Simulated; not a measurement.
A set of 12 reactions (group exchange), with CCSD(T)/CBS values in kJ/mol:

```tsv
reaction	ΔE
`C[SiH](O)O[SiH](O)O` + `C=CCC(C)C` → `C=C[Si@@H](O)O[Si@@H](C)O` + `CC(C)CO`	170.0
`BC[SiH2]BO` + `BS` → `OBBS` + `BC[SiH3]`	-0.8
`[BH2][Al]([NH2])[NH2]` + `C#CC` → `BCC#C` + `[NH2][AlH][NH2]`	-34.5
`CO[CH2][ZnH]` + `B[SiH2]C` → `C[SiH2][BH][ZnH]` + `COC`	-21.0
`C#C[SiH](C)Cl` + `CC1=CC1` → `C#CC1C=C1C` + `C[SiH2]Cl`	47.5
`[NH2][Ge][Br]` + `FC1=C(Br)C1` → `[Br][Ge][Br]` + `NC1=C(F)C1`	-62.4
`BrB1C=C1` + BH₃ → `BB1C=C1` + HBr	52.7
`[CH3][SnH2][CH3]` + `BC/C(C)=C\F` → `B[CH2][SnH2][CH3]` + `CC(C)=CF`	-36.6
`C[SiH2]NCF` + `C=[Se]` → `FCC=[Se]` + `C[SiH2]N`	-10.8
`CO[SiH](O)Cl` + `F[SiH3]` → `O[SiH](Cl)[SiH2]F` + CH₃OH	137.4
`[F][AlH][SeH]` + `[AlH2][CH2]OCS` → `[AlH2][AlH][SeH]` + `FCOCS`	221.2
`C=C[SiH](O)O[SiH2]O` + `CCOC(F)(F)F` → `C[SiH](O)O[SiH2]O` + `C=CCOC(F)(F)F`	-1.2
```

Isolated molecules relaxed with PBE0-D4/def2-TZVP; ΔE leaves out vibrations. CCSD(T)/CBS is the MP2 limit (def2-TZVPP, def2-QZVPP) plus CCSD(T) − MP2 in def2-TZVPP, frozen cores. This one scheme is used for every species. DFT in def2-TZVPP. Elements past krypton have def2 core potentials. For Br, Ge, Se, Sn outer-core shells are correlated without core-valence functions, which leaves a few kJ/mol of doubt a bond. Scalar relativity is left out up to krypton. Each species was taken in one conformer, which may not be the lowest.

Q: Give the mean, mean absolute and largest difference (level minus CCSD(T)/CBS, kJ/mol) for: r2SCAN-D4, PBE0-D4, ωB97X-V, B2PLYP, PBE, r2SCAN, PBE0, HF/def2-TZVPP, MP2/def2-TZVPP, CCSD(T)/def2-TZVPP, HF/def2-QZVPP, MP2/def2-QZVPP, SCS-MP2/def2-QZVPP, MP2/CBS(def2). (An estimate is asked.)

A: the program gave:
```json
{"level": "r2SCAN-D4", "mean": "-4.0", "mean absolute": "5.4", "largest": "-11.9"}
{"level": "PBE0-D4", "mean": "-7.4", "mean absolute": "8.8", "largest": "-23.0"}
{"level": "ωB97X-V", "mean": "-3.1", "mean absolute": "4.3", "largest": "-13.3"}
{"level": "B2PLYP", "mean": "-1.3", "mean absolute": "2.3", "largest": "-5.5"}
{"level": "PBE", "mean": "-9.6", "mean absolute": "11.7", "largest": "-27.0"}
{"level": "r2SCAN", "mean": "-4.2", "mean absolute": "5.5", "largest": "-12.0"}
{"level": "PBE0", "mean": "-8.0", "mean absolute": "9.1", "largest": "-25.2"}
{"level": "HF/def2-TZVPP", "mean": "-3.0", "mean absolute": "9.2", "largest": "-20.9"}
{"level": "MP2/def2-TZVPP", "mean": "4.2", "mean absolute": "6.0", "largest": "12.2"}
{"level": "CCSD(T)/def2-TZVPP", "mean": "0.5", "mean absolute": "2.4", "largest": "-8.6"}
{"level": "HF/def2-QZVPP", "mean": "-2.6", "mean absolute": "9.1", "largest": "21.3"}
{"level": "MP2/def2-QZVPP", "mean": "4.1", "mean absolute": "6.3", "largest": "18.3"}
{"level": "SCS-MP2/def2-QZVPP", "mean": "3.1", "mean absolute": "4.7", "largest": "10.1"}
{"level": "MP2/CBS(def2)", "mean": "3.8", "mean absolute": "6.1", "largest": "20.8"}
```

The largest T1 diagnostic in the set is 0.016, for `OBBS` (customary mark 0.02).

CCSD(T)/CBS is a level of theory with its own doubt, and the functionals carry their triple-zeta basis error, so these figures describe this set and don't rank the functionals.

Wall times of runs on species here (2 to 18 atoms): PBE0-D4/def2-TZVPP single point (48 runs), 0.45 to 6.5 s each on 2 to 4 threads, plus one NVIDIA H100 GPU for 7 of the runs; r2SCAN-D4/def2-TZVPP single point (48 runs), 0.9 to 7.5 s each on 2 to 4 threads, plus one NVIDIA H100 GPU for 7 of the runs; CCSD(T)/def2-QZVPP single point (7 runs), 4.6 s to 8.8 min each on 2 to 4 threads; MP2/def2-QZVPP single point (38 runs), 3.5 to 41 s each on 2 to 4 threads, plus one NVIDIA H100 GPU for 8 of the runs; CCSD(T)/def2-TZVPP single point (46 runs), 0.85 s to 17 min each on 2 to 4 threads, plus one NVIDIA H100 GPU for 9 of the runs; PBE0-D4/def2-TZVP vibrational analysis (31 runs), 3.5 s to 2.1 min each on 2 to 4 threads, plus one NVIDIA H100 GPU for one of the runs. They ran on various AMD EPYC, Arm Neoverse and Intel Xeon processors (where recorded). Some hosts and some GPUs were shared, so the times are rough. The program was a development build.
